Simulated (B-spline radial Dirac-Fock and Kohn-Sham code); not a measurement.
Bh 5d5/2: cross section and angular parameters

System: the Bh atom, configuration [Rn] 5f14 6d5 7s2 (predicted ground configuration); threshold 206.8 eV (orbital energy of the model). The computed values come from a radial finite-basis atomic code: Dirac-Hartree-Slater photoionisation with a Latter tail; cross sections with all multipoles, angular parameters from the dipole term and its interference with E2.

The run's input, task.json:

```json
{"items": [{
  "Z": 107,
  "q": 0,
  "cfg": [[1, 0, 2], [2, 0, 2], [2, 1, 6], [3, 0, 2], [3, 1, 6], [3, 2, 10], [4, 0, 2], [4, 1, 6], [4, 2, 10], [4, 3, 14], [5, 0, 2], [5, 1, 6], [5, 2, 10], [5, 3, 14], [6, 0, 2], [6, 1, 6], [6, 2, 5], [7, 0, 2]],
  "A": 270,
  "rrms": 5.9733,
  "do": "xps",
  "hv": [56.4, 60.2, 80, 94.0, 100, 113.0, 247.0, 263.0, 280.0, 300, 353.0, 397.0, 400, 733.0, 987.0, 1140.0, 1480.0, 2440.0, 2984.4, 3730.0, 6000, 6290.0, 6800.0, 7820.0, 7970.0, 8080.0, 9100.0, 9251.7, 12000]
}]}
```

Run with: `python xray2_run.py task.json out`

For linearly polarised light dσ/dΩ = σ/(4π) [1 + β P₂(cos θ) + (δ + γ cos²θ) sin θ cos φ], with θ from the polarisation vector and φ the angle between the beam and the projection of the electron momentum on the plane normal to the polarisation.

| hν (eV) | σ (kb) | β | γ | δ |
| --- | --- | --- | --- | --- |
| 247 | 471 | 1.074 | 0.009 | -0.011 |
| 263 | 372 | 1.274 | -0.330 | 0.032 |
| 280 | 293 | 1.134 | -0.867 | 0.130 |
| 300 | ? | ? | ? | ? |
| 353 | 175 | -0.404 | 0.488 | -0.089 |
| 397 | 166 | -0.747 | 0.341 | -0.091 |
| 400 | 166 | -0.754 | 0.318 | -0.087 |
| 733 | 160 | 0.318 | 0.148 | 0.084 |
| 987 | 129 | 0.751 | 0.295 | 0.046 |
| 1140 | 112 | 0.906 | 0.294 | 0.030 |
| 1480 | 80.6 | 1.119 | 0.207 | 0.009 |
| 2440 | 36.3 | 1.354 | -0.010 | 0.001 |
| 2984.4 | 24.9 | 1.402 | -0.043 | 0.007 |
| 3730 | 15.9 | 1.430 | -0.016 | 0.016 |
| 6000 | 5.43 | 1.424 | 0.279 | 0.045 |
| 6290 | 4.84 | 1.419 | 0.325 | 0.049 |
| 6800 | 3.99 | 1.410 | 0.407 | 0.055 |
| 7820 | 2.79 | 1.388 | 0.571 | 0.069 |
| 7970 | 2.66 | 1.384 | 0.595 | 0.071 |
| 8080 | 2.57 | 1.382 | 0.612 | 0.072 |
| 9100 | 1.87 | 1.358 | 0.770 | 0.086 |
| 9251.7 | 1.79 | 1.355 | 0.793 | 0.088 |
| 12000 | 0.872 | 1.291 | 1.180 | 0.125 |

Task: Give the values at 300 eV.

Result: σ = 235 kb, β = 0.723, γ = -0.939, δ = 0.183.
